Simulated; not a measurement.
**Ligand exchange: InH2Br + C2H6O → InH2(OH) + C2H5Br**

Species: InH2Br `[Br][InH2]`, singlet; C2H6O (ethanol) `CCO`, singlet; InH2(OH), singlet; C2H5Br (bromoethane) `CCBr`, singlet. The partners trade Br for OH: In–Br and C–OH bonds give way to In–OH and C–Br.

Shapes, held fixed at every level: PBE0-D4/def2-TZVP. Flexible molecules stand in one conformer, not always the lowest. Programs: an electronic-structure code. The zero-point and thermal change to 298 K, harmonic and unscaled (PBE0-D4/def2-TZVP), is -4.7 kJ/mol.

```csv
level,kind,ΔH(298 K) (kJ/mol),less CCSD(T)/def2-TZVPP,core time (sum over the molecules)
HF/def2-TZVPP,Hartree–Fock,+99.9,+34.7,–
PBE-D4/def2-TZVPP,GGA,+63.7,-1.5,16 s
B3LYP-D4/def2-TZVPP,global hybrid,+69.5,+4.3,22 s
BHLYP-D4/def2-TZVPP,global hybrid,+83.2,+18.0,19 s
PBE0-D4/def2-TZVPP,global hybrid,+75.9,+10.7,17 s
wB97X-V/def2-TZVPP,range-separated hybrid,+72.3,+7.1,47 s
B2PLYP/def2-TZVPP,double hybrid,+66.7,+1.5,31 s
CCSD(T)/def2-TZVPP,coupled cluster or CI,+65.2,0.0,2.5 min
```

The highest level, CCSD(T)/def2-TZVPP, gives ΔH(298 K) = +65.2 kJ/mol; the levels span +63.7 to +99.9. The column of differences is taken from that level and isn't an error. No measured value is set beside it here. For atoms past krypton def2 sets carry core potentials with scalar relativity. Relativity is left out for Br unless named. Correlated rows may include outer-core shells of Br, In, which these sets cover unevenly. Core time is wall time times threads, on shared x86 and Arm servers, and rough.

Run times: 32 timed runs behind this (inputs of 4 to 9 atoms) took 0.96 to 63 s of wall time each (median 2.9 s), on 2 to 4 threads of AMD EPYC 7R13 or Intel Xeon Platinum 8259CL (where recorded). Of these: PBE-D4/def2-TZVPP single point (4 runs), 1 to 2.7 s each; PBE0-D4/def2-TZVP vibrational analysis (4 runs), 12 to 63 s each. Each time covers all that its run computed. Some hosts were shared with other jobs. The program was a development build.
